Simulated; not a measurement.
Neutral californium inside a hard spherical wall (all orbitals vanish at R), configuration held at [Rn] 5f10 7s2 and not refilled when levels cross. All-electron calculation, scalar-relativistic Kohn-Sham, PBEsol, spin-polarised, spherical densities, finite nucleus; open shells are filled with parallel spins first (spin-orbit coupling, left out, can overturn this in heavy ions); Fermi nuclear charge, rms radius 5.84 fm (estimated from 0.836 A^(1/3) + 0.57 fm). Program: a radial shooting solver on a logarithmic mesh with Libxc functionals. Eigenvalues in eV for spin up, with the zero of energy where the potential of the charges vanishes at infinity; a dash marks a level that is unbound or too diffuse for the functional's potential to be trusted. A positive occupied level is held by the wall or, in an anion where self-interaction has pushed it up, behind a barrier. The pressure on the wall is -dE/dV.

R (bohr) = free: E (hartree) -32905.3407; kinetic (hartree) 39770.073; e(6s) -57.076; e(6p) -24.869; e(5f) -5.064; e(7s) -4.081; e(6d, empty) -0.939; e(7p, empty) -0.862; pressure (GPa) 0
R (bohr) = 8: E (hartree) -32905.3277; kinetic (hartree) 39770.176; e(6s) -56.556; e(6p) -24.356; e(5f) -4.552; e(7s) -3.607; e(6d, empty) -0.358; e(7p, empty) 0.475; pressure (GPa) 0.464
R (bohr) = 6: E (hartree) -32905.2483; kinetic (hartree) 39770.608; e(6s) -55.143; e(6p) -22.997; e(5f) -3.156; e(7s) -1.826; e(6d, empty) 1.260; e(7p, empty) 4.036; pressure (GPa) 5.99
R (bohr) = 5: E (hartree) -32905.0810; kinetic (hartree) 39771.383; e(6s) -53.433; e(6p) -21.407; e(5f) -1.433; e(7s) 1.109; e(6d, empty) 3.429; e(7p, empty) 9.290; pressure (GPa) 26.3
R (bohr) = 4: E (hartree) -32904.5016; kinetic (hartree) 39773.974; e(6s) -49.645; e(6p) -17.922; e(5f) 2.542; e(7s) 9.389; e(6d, empty) 8.656; e(7p, empty) 22.682; pressure (GPa) 158
R (bohr) = 3.5: E (hartree) -32903.6734; kinetic (hartree) 39777.641; e(6s) -45.725; e(6p) -14.151; e(5f) 6.846; e(7s) 19.390; e(6d, empty) 14.420; e(7p, empty) 37.469; pressure (GPa) 466
R (bohr) = 2: E (hartree) -32879.2936; kinetic (hartree) 39869.940; e(6s) 10.528; e(6p) 54.495; e(5f) 66.487; e(7s) 200.73; e(6d, empty) 112.39; e(7p, empty) 260.44; pressure (GPa) 35100
R (bohr) = 1.5: E (hartree) -32810.8649; kinetic (hartree) 40102.992; e(6s) 132.09; e(6p) 209.90; e(5f) 161.31; e(7s) 542.46; e(6d, empty) 308.11; e(7p, empty) 646.07; pressure (GPa) 285000

Time and hardware: 8 timed runs behind this took 0.38 to 0.51 s of wall time each (median 0.43 s), on one thread (processor not recorded).
